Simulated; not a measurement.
A nudged elastic band was laid between two geometries of CH₆Sn (8 atoms, charge 0, multiplicity 1).

Level of theory: RKS B3LYP-D4/def2-SVP.

```yaml
movable_images: 5
climbing_image: yes
spring: 5.0 eV/Å²
optimiser: quadratic models (default)
start_path: through a guess of the saddle point
force_threshold: 0.05 eV/Å
iteration_limit: 60
end_points: relaxed
```

Image 0:

```xyz
8
Properties=species:S:1:pos:R:3
Sn 0.449 0.019 0.030
C 1.063 -0.022 2.110
H 0.181 -0.134 2.758
H 1.744 -0.868 2.283
H 1.581 0.913 2.367
H 1.826 0.166 -0.993
H -0.597 1.358 -0.249
H -0.387 -1.433 -0.368
```

Image 6:

```xyz
8
Properties=species:S:1:pos:R:3
Sn 0.049 -0.029 -1.011
C 1.525 0.022 1.870
H 0.443 -0.177 1.812
H 2.014 -0.816 2.385
H 1.686 0.960 2.419
H 1.982 0.123 0.869
H -0.929 1.229 -0.193
H -0.912 -1.313 -0.213
```

(1) Which bonds break or form, and what moves?

(2) Give the energies along the band, and the barrier.

(3) What is the geometry of the highest image?

The band took 16 iterations and of the order of 2.9 core-minutes.

Answers

(1) Bonds broken: Sn1–C2, Sn1–H6. Bonds formed: C2–H6. CH6Sn becomes CH4 + H2Sn.

(2) The forces met the threshold. The highest image is number 3 of 0 to 6, 218.9 kJ/mol above the first end and 202.4 kJ/mol above the last; the last end lies 16.5 kJ/mol above the first. Neighbouring images differ by up to 1.2 eV, so the band resolves the path poorly. A vibrational analysis at the climbing image gives one clearly imaginary mode, 1066i cm⁻¹: a first-order saddle point. The orbitals stay closed-shell, which can raise the energy where a bond breaks towards radicals; this wasn't checked here.

| image | path coordinate (Å) | energy (kJ/mol) | Sn1–C2 (Å) | Sn1–H6 (Å) | C2–H6 (Å) |
| --- | --- | --- | --- | --- | --- |
| 0 | 0.00 | 0.0 | 2.17 | 1.72 | 3.20 |
| 1 | 0.54 | 21.7 | 2.14 | 1.71 | 2.77 |
| 2 | 1.07 | 120.8 | 2.23 | 1.67 | 2.27 |
| 3 | 1.61 | 218.9 | 2.55 | 1.72 | 1.85 |
| 4 | 2.15 | 101.4 | 2.70 | 1.93 | 1.29 |
| 5 | 2.68 | 19.7 | 3.09 | 2.33 | 1.11 |
| 6 | 3.22 | 16.5 | 3.24 | 2.70 | 1.10 |

(3) 
```xyz
8
Properties=species:S:1:pos:R:3
Sn 0.316 0.029 -0.511
C 1.174 -0.005 1.889
H 0.206 -0.159 2.378
H 1.860 -0.839 2.075
H 1.614 0.966 2.145
H 1.884 0.091 0.183
H -0.680 1.360 -0.051
H -0.516 -1.443 -0.170
```

Time of the run: 2.8 min on 1 thread of Arm Neoverse V2, on a shared host, peak memory 0.14 GiB.
